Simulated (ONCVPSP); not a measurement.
## americium (Am): ONCV pseudisation with PBE, scalar-relativistic reference atom.

ONCVPSP 4.0.1 was run on this input:

```
# ATOM AND REFERENCE CONFIGURATION
# atsym  z   nc   nv     iexc    psfile
  Am 95.00   13    5        4      upf
#
#   n    l    f
    1    0    2.00
    2    0    2.00
    2    1    6.00
    3    0    2.00
    3    1    6.00
    3    2   10.00
    4    0    2.00
    4    1    6.00
    4    2   10.00
    4    3   14.00
    5    0    2.00
    5    1    6.00
    5    2   10.00
    5    3    7.00
    6    0    2.00
    6    1    6.00
    6    2    1.00
    7    0    1.00
#
# PSEUDOPOTENTIAL AND OPTIMIZATION
# lmax
    3
#
#   l,   rc,      ep,       ncon, nbas, qcut
    0    2.50    0.00    4    8    5.10
    1    2.00    0.00    5    8    4.70
    2    4.00    0.00    3    8    4.00
    3    1.80    0.00    4    8   10.70
#
# LOCAL POTENTIAL
# lloc, lpopt,  rc(5),   dvloc0
    4    1    1.50    2.00
#
# VANDERBILT-KLEINMAN-BYLANDER PROJECTORs
# l, nproj, debl
    0    2    3.00
    1    3    2.80
    2    2    0.50
    3    2    2.50
#
# MODEL CORE CHARGE
# icmod, fcfact, rcfact
    0    0.00    0.00
#
# LOG DERIVATIVE ANALYSIS
# epsh1, epsh2, depsh
   -3.00    5.00    0.02
#
# OUTPUT GRID
# rlmax, drl
    6.00    0.01
#
# TEST CONFIGURATIONS
# ncnf
    4
# nvcnf
#   n    l    f
    5
    5    3    7.00
    6    0    2.00
    6    1    6.00
    6    2    0.00
    7    0    2.00
#
    5
    5    3    7.00
    6    0    2.00
    6    1    6.00
    6    2    0.00
    7    0    1.00
#
    5
    5    3    7.00
    6    0    2.00
    6    1    6.00
    6    2    0.00
    7    0    0.00
#
    5
    5    3    6.00
    6    0    2.00
    6    1    6.00
    6    2    0.00
    7    0    2.00
#
```

Command:

```bash
oncvpsp.x < Am.dat > Am.out
```

Output (shortened: citation, most of the input echo, consistency checks and plot data are left out):

```
ONCVPSP  (Optimized Norm-Conservinng Vanderbilt PSeudopotential)
scalar-relativistic version 4.0.1

#   n    l    f        energy (Ha)
    1    0    2.00    -4.6179595E+03
    2    0    2.00    -8.7410900E+02
    2    1    6.00    -7.1689587E+02
    3    0    2.00    -2.2292953E+02
    3    1    6.00    -1.7966349E+02
    3    2   10.00    -1.4418261E+02
    4    0    2.00    -5.7829649E+01
    4    1    6.00    -4.3727909E+01
    4    2   10.00    -3.0242723E+01
    4    3   14.00    -1.6182494E+01
    5    0    2.00    -1.2966236E+01
    5    1    6.00    -8.5409868E+00
    5    2   10.00    -4.0714323E+00
    5    3    7.00    -7.8484364E-02
    6    0    2.00    -1.8514369E+00
    6    1    6.00    -8.2545455E-01
    6    2    1.00    -3.7484257E-02
    7    0    1.00    -1.3808130E-01

Reference configufation results
  iterations    35
  all-electron total energy (Ha)   -3.03903225D+04

Begin loop to  construct optimized pseudo wave functions
and semi-local pseudopoentials for all angular momenta

Calculating optimized projector #   1

 for l=   0

    Fraction of norm inside rc  0.982578
    Optimizing pswf for qcut=   5.10 a_B^-1,  ecut=  12.99 Ha
    Residual kinetic energy error=  9.18D-07 Ha

    Energy error per electron        Cutoff
         Ha          eV             Ha
         0.01000     0.27211        4.68
         0.00100     0.02721        8.17
         0.00010     0.00272       10.15
         0.00001     0.00027       11.46

Calculating optimized projector #   2

 for l=   0

    Fraction of norm inside rc  0.102163
    Optimizing pswf for qcut=   5.10 a_B^-1,  ecut=  12.99 Ha
    Residual kinetic energy error=  2.77D-06 Ha

    Energy error per electron        Cutoff
         Ha          eV             Ha
         0.01000     0.27211        2.57
         0.00100     0.02721        7.84
         0.00010     0.00272       10.25
         0.00001     0.00027       11.96

   Wellstate for l =  1  n =  8
     eigenvalue =   1.9745
     asymptotic potential =   2.4745
     half-point radius =  3.7907

   Wellstate for l =  1  n =  9
     eigenvalue =   4.7745
     asymptotic potential =   5.2745
     half-point radius =  3.4801

Calculating optimized projector #   1

 for l=   1

    Fraction of norm inside rc  0.706200
    Optimizing pswf for qcut=   4.71 a_B^-1,  ecut=  11.07 Ha
    Residual kinetic energy error=  5.08D-03 Ha

    Energy error per electron        Cutoff
         Ha          eV             Ha
         0.01000     0.27211        9.48
         0.00100     0.02721       34.42
         0.00010     0.00272       46.52
         0.00001     0.00027       52.64

Calculating optimized projector #   2

 for l=   1

    Fraction of norm inside rc  0.100686
    Optimizing pswf for qcut=   4.71 a_B^-1,  ecut=  11.07 Ha
    Residual kinetic energy error=  7.41D-03 Ha

    Energy error per electron        Cutoff
         Ha          eV             Ha
         0.01000     0.27211       10.40
         0.00100     0.02721       22.84
         0.00010     0.00272       45.58
         0.00001     0.00027       53.66

Calculating optimized projector #   3

 for l=   1

    Fraction of norm inside rc  0.117309
    Optimizing pswf for qcut=   4.71 a_B^-1,  ecut=  11.07 Ha
    Residual kinetic energy error=  4.68D-02 Ha

    Energy error per electron        Cutoff
         Ha          eV             Ha
         0.01000     0.27211       13.64
         0.00100     0.02721       28.59
         0.00010     0.00272       51.77
         0.00001     0.00027       78.59

   Wellstate for l =  2  n =  8
     eigenvalue =   0.4625
     asymptotic potential =   0.9625
     half-point radius =  9.7913

Calculating optimized projector #   1

 for l=   2

    Fraction of norm inside rc  0.604968
    Optimizing pswf for qcut=   4.00 a_B^-1,  ecut=   8.01 Ha
    Residual kinetic energy error=  1.32D-08 Ha

    Energy error per electron        Cutoff
         Ha          eV             Ha
         0.01000     0.27211        3.09
         0.00100     0.02721        4.36
         0.00010     0.00272        5.33
         0.00001     0.00027        6.25

Calculating optimized projector #   2

 for l=   2

    Fraction of norm inside rc  0.172650
    Optimizing pswf for qcut=   4.00 a_B^-1,  ecut=   8.01 Ha
    Residual kinetic energy error=  6.94D-08 Ha

    Energy error per electron        Cutoff
         Ha          eV             Ha
         0.01000     0.27211        3.33
         0.00100     0.02721        4.68
         0.00010     0.00272        5.74
         0.00001     0.00027        6.54

   Wellstate for l =  3  n =  7
     eigenvalue =   2.4215
     asymptotic potential =   2.9215
     half-point radius =  3.6576

Calculating optimized projector #   1

 for l=   3

    Fraction of norm inside rc  0.799926
    Optimizing pswf for qcut=  10.70 a_B^-1,  ecut=  57.19 Ha
    Residual kinetic energy error=  1.78D-06 Ha

    Energy error per electron        Cutoff
         Ha          eV             Ha
         0.01000     0.27211       34.37
         0.00100     0.02721       40.74
         0.00010     0.00272       46.03
         0.00001     0.00027       50.66

Calculating optimized projector #   2

 for l=   3

    Fraction of norm inside rc  0.128464
    Optimizing pswf for qcut=  10.70 a_B^-1,  ecut=  57.19 Ha
    Residual kinetic energy error=  4.61D-07 Ha

    Energy error per electron        Cutoff
         Ha          eV             Ha
         0.01000     0.27211       34.63
         0.00100     0.02721       41.95
         0.00010     0.00272       47.75
         0.00001     0.00027       52.12

Construct Vanderbilt / Kleinmman-Bylander projectors

B matrix Hermiticity error, ll=   0
   1   2    1.6609E-04

  Orthonormal projector coefficients  5.3722E+00  1.1637E+00

B matrix Hermiticity error, ll=   1
   1   2   -3.4884E-04
   1   3    5.9866E-04
   2   3    2.3500E-04

  Orthonormal projector coefficients  9.2575E+00  2.9408E+00  8.7070E-01

B matrix Hermiticity error, ll=   2
   1   2   -1.6840E-05

  Orthonormal projector coefficients  2.1015E+00 -4.9488E-01

B matrix Hermiticity error, ll=   3
   1   2   -4.0791E-04

  Orthonormal projector coefficients -8.6626E+00 -2.3739E+00

Pseudoatom total energy  -82.496584

Diagnostic tests using Vanderbilt-Kleinman-Bylander pseudopotentials
  1 or more projectors used as specified by nproj input data

   l    rcore       rmatch      e in        delta e   norm test  slope test

   0   2.5143878   2.5907300  -1.8514369   0.0000009   1.0001674   1.0001545
   0   2.5143878   2.5907300  -0.1380813   0.0000006   1.0000203   1.0000164

   1   2.0031293   2.0639487  -0.8254546  -0.0000033   1.0001130   1.0001262
   1   2.0031293   2.0639487   1.9745454   0.0000405   1.0003552   1.0003552
   1   2.0031293   2.0639487   4.7745454   0.0001212   1.0004366   1.0004366

   2   4.0093572   4.1310900  -0.0374843  -0.0000007   1.0000195   1.0000032
   2   4.0093572   4.1310900   0.4625157   0.0000006   1.0000652   1.0000652

   3   1.8094364   1.8643748  -0.0784844  -0.0000002   1.0001783   1.0001741
   3   1.8094364   1.8643748   2.4215156   0.0000729   1.0002673   1.0002673

 Testing for bound ghosts
   n   l    E NL Schr. Eq   E Basis Diag.   E Cutoff

   1   0       -1.851436       -1.851435     42.02
   2   0       -0.138081       -0.124842     42.02

   2   1       -0.825458       -0.825371     98.51

   3   2       -0.037485       -0.036544     21.41

   4   3       -0.078485       -0.076916    118.84

 Testing for highly-localized positive-energy ghosts
       l    <radius>/rc     E Basis Diag.   E Cutoff

       1        0.846667       11.990459     98.51  WARNING - GHOST(+)

Test configuration 0

   n   l     f        eae           eps        diff
   1   0  2.0000-4617.95951925
   2   0  2.0000 -874.10900312
   2   1  6.0000 -716.89586537
   3   0  2.0000 -222.92952861
   3   1  6.0000 -179.66348511
   3   2 10.0000 -144.18260815
   4   0  2.0000  -57.82964885
   4   1  6.0000  -43.72790920
   4   2 10.0000  -30.24272270
   4   3 14.0000  -16.18249369
   5   0  2.0000  -12.96623555
   5   1  6.0000   -8.54098676
   5   2 10.0000   -4.07143232
   5   3  7.0000   -0.07848436   -0.07848456   -2.01D-07
   6   0  2.0000   -1.85143685   -1.85143592    9.32D-07
   6   1  6.0000   -0.82545455   -0.82545782   -3.26D-06
   6   2  1.0000   -0.03748426   -0.03748499   -7.32D-07
   7   0  1.0000   -0.13808130   -0.13808067    6.32D-07

    Total energies and differences
      AE_ref= -3.03903225D+04  AE_tst= -3.03903225D+04  dif=  0.00D+00
      PS_ref= -8.24965836D+01  PS_tst= -8.24965836D+01  dif= -4.18D-12
      PSP excitation error=  4.18D-12

Test configuration 1

   n   l     f        eae           eps        diff
   1   0  2.0000-4617.97114484
   2   0  2.0000 -874.12183185
   2   1  6.0000 -716.90870988
   3   0  2.0000 -222.94182834
   3   1  6.0000 -179.67577888
   3   2 10.0000 -144.19502861
   4   0  2.0000  -57.84196887
   4   1  6.0000  -43.74026763
   4   2 10.0000  -30.25512261
   4   3 14.0000  -16.19482885
   5   0  2.0000  -12.97892334
   5   1  6.0000   -8.55394352
   5   2 10.0000   -4.08512119
   5   3  7.0000   -0.09295913   -0.09189657    1.06D-03
   6   0  2.0000   -1.86776782   -1.86574431    2.02D-03
   6   1  6.0000   -0.84007027   -0.84005175    1.85D-05
   7   0  2.0000   -0.14248100   -0.14246039    2.06D-05

    Total energies and differences
      AE_ref= -3.03903225D+04  AE_tst= -3.03904224D+04  dif= -9.99D-02
      PS_ref= -8.24965836D+01  PS_tst= -8.25965490D+01  dif= -1.00D-01
      PSP excitation error=  7.84D-05

Test configuration 2

   n   l     f        eae           eps        diff
   1   0  2.0000-4618.20201484
   2   0  2.0000 -874.35166098
   2   1  6.0000 -717.13857412
   3   0  2.0000 -223.17071999
   3   1  6.0000 -179.90466901
   3   2 10.0000 -144.42394926
   4   0  2.0000  -58.07100566
   4   1  6.0000  -43.96932587
   4   2 10.0000  -30.48417082
   4   3 14.0000  -16.42377823
   5   0  2.0000  -13.20805925
   5   1  6.0000   -8.78331328
   5   2 10.0000   -4.31496835
   5   3  7.0000   -0.32360477   -0.32260611    9.99D-04
   6   0  2.0000   -2.10064463   -2.09782223    2.82D-03
   6   1  6.0000   -1.07297196   -1.07253815    4.34D-04
   7   0  1.0000   -0.33198694   -0.33177308    2.14D-04

    Total energies and differences
      AE_ref= -3.03903225D+04  AE_tst= -3.03901875D+04  dif=  1.35D-01
      PS_ref= -8.24965836D+01  PS_tst= -8.23615499D+01  dif=  1.35D-01
      PSP excitation error=  8.87D-06

Test configuration 3

psatom: WARNING lschvkbb convergence error n,l,iter=   3   2   3
ea(ii),et,emin,emax -3.748499E-02 -4.123349E-02 -4.123349E-02 -4.123349E-02
run_config: WARNING for fully non-local PS atom, stg. 1
 WARNING no output for configuration 4

Test configuration 4

   n   l     f        eae           eps        diff
   1   0  2.0000-4618.41516875
   2   0  2.0000 -874.57456409
   2   1  6.0000 -717.36096589
   3   0  2.0000 -223.40330285
   3   1  6.0000 -180.13723883
   3   2 10.0000 -144.65620266
   4   0  2.0000  -58.30204260
   4   1  6.0000  -44.20004433
   4   2 10.0000  -30.71492656
   4   3 14.0000  -16.65555764
   5   0  2.0000  -13.43692973
   5   1  6.0000   -9.00894456
   5   2 10.0000   -4.53359564
   5   3  6.0000   -0.50279938   -0.49851424    4.29D-03
   6   0  2.0000   -2.27108032   -2.27617297   -5.09D-03
   6   1  6.0000   -1.21161723   -1.21118748    4.30D-04
   7   0  2.0000   -0.38114876   -0.38130406   -1.55D-04

    Total energies and differences
      AE_ref= -3.03903225D+04  AE_tst= -3.03901312D+04  dif=  1.91D-01
      PS_ref= -8.24965836D+01  PS_tst= -8.23094883D+01  dif=  1.87D-01
      PSP excitation error=  4.23D-03
```

The run took about 6.3 s on one core of a shared server CPU.
